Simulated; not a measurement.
Reaction (hydrogenolysis of the Si–N bond): `N[Si]1(I)CO1` + H₂ → `I[SiH]1CO1` + NH₃

Isolated molecules relaxed with PBE0-D4/def2-TZVP; ΔE leaves out vibrations. CCSD(T)/CBS is the MP2 limit (def2-TZVPP, def2-QZVPP) plus CCSD(T) − MP2 in def2-TZVPP, frozen cores. This one scheme is used for every species. Functionals use def2-TZVPP. def2 core potentials past Kr. For I outer-core shells are correlated without core-valence functions, which leaves a few kJ/mol of doubt a bond. Each species was taken in one conformer, which may not be the lowest.

`N[Si]1(I)CO1`:

```xyz
9

N    -1.193    0.494   -1.056
Si   -0.245   -0.329    0.062
I    -0.992   -2.629    0.107
C     1.386    0.107    0.672
O     0.139    0.419    1.467
H    -1.187    1.496   -1.142
H    -1.845    0.031   -1.664
H     1.906    1.014    0.370
H     2.031   -0.604    1.182
```

H₂:

Z-matrix (Å, degrees):
```
H
H 1 0.746
```

`I[SiH]1CO1`:

Cartesian coordinates in Å:
```
I -0.869 2.505 -0.993
Si -0.544 0.158 -0.551
C 0.523 -0.430 0.773
O 0.991 -0.440 -0.637
H -1.618 -0.632 -1.180
H 1.079 0.268 1.394
H 0.439 -1.429 1.195
```

NH₃:

Cartesian coordinates in Å:
```
N 0.208 0.147 -0.120
H -0.306 0.702 0.554
H -0.461 -0.183 -0.805
H 0.558 -0.667 0.370
```

CCSD(T)/CBS gives +51.7 kJ/mol.

Question: Another level gave +48.1 kJ/mol. Which?
A. HF/def2-TZVPP
B. r2SCAN-D4/def2-TZVPP
C. LC-ωPBE/def2-TZVPP
D. revPBE/def2-TZVPP

Answer: C. LC-ωPBE 48.1, r2SCAN-D4 52.9, HF/def2-TZVPP 40.4, revPBE 34.1 kJ/mol.

Largest T1 diagnostic among the species: 0.012.

Leaving LDA and LC-ωPBE aside and taking each functional with its dispersion term where it has one, the values, not all of them listed here, spread over 7.6 kJ/mol, from PBE-D4 to BHLYP-D4. LDA lies +10.9 kJ/mol from PBE without D4. In def2-TZVPP, CCSD(T) changes the Hartree–Fock value by +8.5 kJ/mol (the triples alone add +2.3 kJ/mol) and MP2 changes it by +16.7 kJ/mol.

CCSD(T)/CBS has its own doubt, a few kJ/mol and more with outer-core shells, so smaller differences from it don't rank the levels.

Wall times of runs on species here (2 to 9 atoms): PBE-D4/def2-TZVPP single point (4 runs), 0.1 to 2.4 s each on 2 to 4 threads; BHLYP-D4/def2-TZVPP single point (4 runs), 0.1 to 3.2 s each on 2 to 4 threads; r2SCAN-D4/def2-TZVPP single point (4 runs), 0.2 to 4.9 s each on 2 to 4 threads; CCSD(T)/def2-QZVPP single point (2 runs), 0.15 to 10 s each on 2 threads; PBE0-D4/def2-TZVP relaxation (4 runs), 0.15 to 40 s each on 2 to 4 threads; PBE0-D4/def2-TZVP vibrational analysis (4 runs), 0.15 s to 2.6 min each on 2 to 4 threads. They ran on various AMD EPYC and Intel Xeon processors (where recorded). Some hosts were shared with other jobs. The program was a development build.
